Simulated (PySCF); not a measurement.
Level of theory: core-valence-separated Tamm–Dancoff BHandHLYP/aug-pcX-1 (pcseg-1 on H, def2-SVPD on Si) in PySCF, non-relativistic, gas phase, PBE0-D3(BJ)/def2-SVP geometry. Absolute energies from this functional tend to lie a few eV below measured edges; no shift was applied.

Main lines of an unknown, eV (oscillator strength): C K: 285.2 (0.024), 285.7 (0.055), 285.9 (0.026), 286.4 (0.031), 286.8 (0.058); O K: 533.9 (0.017), 534.4 (0.008), 534.8 (0.011), 535.2 (0.020). Listed: the first five lines at most of each edge with a tenth or more of its strongest line's intensity; roots within 0.03 eV on the same or equivalent atoms are summed. Only the lowest roots were sought, and the top ones are left out.

Problem. Which candidate gives them?
A. `C1C[SiH2]CCO1`
B. `C[SiH2]OC1CC1`

Solution. A. 

- `C1C[SiH2]CCO1`: C K: 285.2 (0.024), 285.7 (0.055), 285.9 (0.026), 286.4 (0.031), 286.8 (0.058); O K: 533.9 (0.017), 534.4 (0.008), 534.8 (0.011), 535.2 (0.020). First C line listed at 285.2 eV, hole on the sp3 carbon bound to silicon; first O line listed at 533.9 eV, hole on the cyclic ether oxygen.
- `C[SiH2]OC1CC1`: C K: 285.7 (0.024), 285.8 (0.029), 286.0 (0.030), 286.0 (0.038), 286.1 (0.011); O K: 533.0 (0.013), 533.7 (0.008), 534.2 (0.010), 534.3 (0.008), 534.5 (0.006). First C line listed at 285.7 eV, hole on the three-membered-ring carbon; first O line listed at 533.0 eV, hole on the silyl ether oxygen.

One conformer each; other structures than these candidates weren't tested.

Of two timed runs behind this (inputs of 16 atoms), the shorter took 54 s of wall time and the longer 65 s, on one thread (processor not recorded).
